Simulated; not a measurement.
Results of a calculation; reference values are marked as such.
Species: Md. Configuration: [Rn] 5f13 7s1 7p1 (not the ground configuration).

Level of theory: scalar-relativistic Kohn-Sham, LDA (Slater exchange, Perdew-Wang correlation), spin-polarised, spherical densities, point nucleus; open shells are filled with parallel spins first (spin-orbit coupling, left out, can overturn this in heavy ions) (a radial shooting solver on a logarithmic mesh with Libxc functionals).

Energy parts (eV):
total: -969723.98
kinetic: 1198782.82
electron-nucleus: -2509596.57
Hartree: 355906.74
exchange-correlation: -14816.98

Orbitals (lengths in bohr, moments of r in powers of bohr):
1s up: occ. 1; eigenvalue (eV) -146587.7; <r> 0.01177
1s down: occ. 1; eigenvalue (eV) -146587.7; <r> 0.01177
2s up: occ. 1; eigenvalue (eV) -28442.53; <r> 0.04941
2s down: occ. 1; eigenvalue (eV) -28442.51; <r> 0.04941
2p up: occ. 3; eigenvalue (eV) -22691.66; <r> 0.04752
2p down: occ. 3; eigenvalue (eV) -22691.64; <r> 0.04752
3s up: occ. 1; eigenvalue (eV) -7386.503; <r> 0.1279
3s down: occ. 1; eigenvalue (eV) -7386.359; <r> 0.1279
3p up: occ. 3; eigenvalue (eV) -5826.040; <r> 0.1347
3p down: occ. 3; eigenvalue (eV) -5825.887; <r> 0.1347
3d up: occ. 5; eigenvalue (eV) -4677.621; <r> 0.1231
3d down: occ. 5; eigenvalue (eV) -4677.495; <r> 0.1231
4s up: occ. 1; eigenvalue (eV) -1978.631; <r> 0.2745
4s down: occ. 1; eigenvalue (eV) -1978.520; <r> 0.2745
4p up: occ. 3; eigenvalue (eV) -1471.819; <r> 0.3005
4p down: occ. 3; eigenvalue (eV) -1471.715; <r> 0.3005
4d up: occ. 5; eigenvalue (eV) -1034.550; <r> 0.3104
4d down: occ. 5; eigenvalue (eV) -1034.435; <r> 0.3104
4f up: occ. 7; eigenvalue (eV) -594.8199; <r> 0.2996
4f down: occ. 7; eigenvalue (eV) -594.6652; <r> 0.2996
5s up: occ. 1; eigenvalue (eV) -457.6181; <r> 0.5548
5s down: occ. 1; eigenvalue (eV) -457.1854; <r> 0.5547
5p up: occ. 3; eigenvalue (eV) -294.2274; <r> 0.6319
5p down: occ. 3; eigenvalue (eV) -293.6995; <r> 0.6317
5d up: occ. 5; eigenvalue (eV) -143.6346; <r> 0.7294
5d down: occ. 5; eigenvalue (eV) -143.0418; <r> 0.7293
6s up: occ. 1; eigenvalue (eV) -64.4623; <r> 1.226
6s down: occ. 1; eigenvalue (eV) -63.9282; <r> 1.226
6p up: occ. 3; eigenvalue (eV) -27.5986; <r> 1.585
6p down: occ. 3; eigenvalue (eV) -27.1209; <r> 1.583
5f up: occ. 7; eigenvalue (eV) -7.6903; <r> 1.088
5f down: occ. 6; eigenvalue (eV) -7.0946; <r> 1.087
7s up: occ. 1; eigenvalue (eV) -5.8391; <r> 3.609
7s down: occ. 0; eigenvalue (eV) -4.8358; <r> 3.627
7p up: occ. 1; eigenvalue (eV) -1.9394; <r> 5.566
7p down: occ. 0; eigenvalue (eV) -1.1525; <r> 6.277

The highest occupied level is 7p up at -1.939 eV. The configuration is held as typed, so some empty levels lie below it. Spin moment in Bohr magnetons: 3.

The run behind this took 0.43 s of wall time on one thread (processor not recorded).
